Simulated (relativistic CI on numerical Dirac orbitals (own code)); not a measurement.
# Sensitivity of the levels of Rf LXVII to α and to the nuclear radius

Method of calculation: Dirac-Coulomb-Breit CI, separate exchange-only KLI orbitals for each configuration, derivatives by finite differences, unscaled Slater integrals, QED left out (own radial code, finite nucleus).

Configurations in the expansion (outside the closed core [Ar] 3d10): 4s2.4p6.4d2, 4s2.4p6.4d.4f, 4s2.4p5.4d3, 4s2.4p6.4f2, 4s2.4p4.4d4, 4s.4p6.4d2.4f, 4p6.4d4, 4s2.4p6.4f.5s. Levels of other configurations are missing.

With x = (α/α₀)² − 1 an excitation energy changes as ω = ω₀ + qx; K = 2q/ω₀ is the relative enhancement. Terms are leading LS components, so labels can repeat. The field-shift factor is F = δν/δ⟨r²⟩ for the transition from the lowest level.

Lowest level 4s2.4p6.4d2 3F_2.

```tsv
Level	ω₀ (cm⁻¹)	q (cm⁻¹)	K	F (GHz/fm²)
4s2.4p6.4d2 3P_0	114502	11800	0.206	0.594
4s2.4p6.4d2 3F_3	883810	942900	2.13	147
4s2.4p6.4d2 3P_2	934285	944200	2.02	148
4s2.4p6.4d2 3P_1	955713	948200	1.98	149
4s2.4p6.4d2 1G_4	960101	943000	1.96	150
4s2.4p6.4d2 3F_4	1809040	1.886e+06	2.08	295
4s2.4p6.4d2 1D_2	1848575	1.89e+06	2.05	297
4s2.4p6.4d2 1S_0	1955606	1.893e+06	1.94	298
4s2.4p5.4d3 3D°_2	2253429	196500	0.174	180
4s2.4p5.4d3 3P°_1	2293693	211800	0.185	188
4s2.4p5.4d3 3P°_0	2301295	195500	0.17	190
4s2.4p5.4d3 3F°_3	2316921	194100	0.168	178
4s2.4p5.4d3 5F°_3	3072881	1.131e+06	0.736	325
```

At this charge energies of transitions that change n are usually good to better than 1 %, and those within a shell (Δn = 0) to a few per cent.
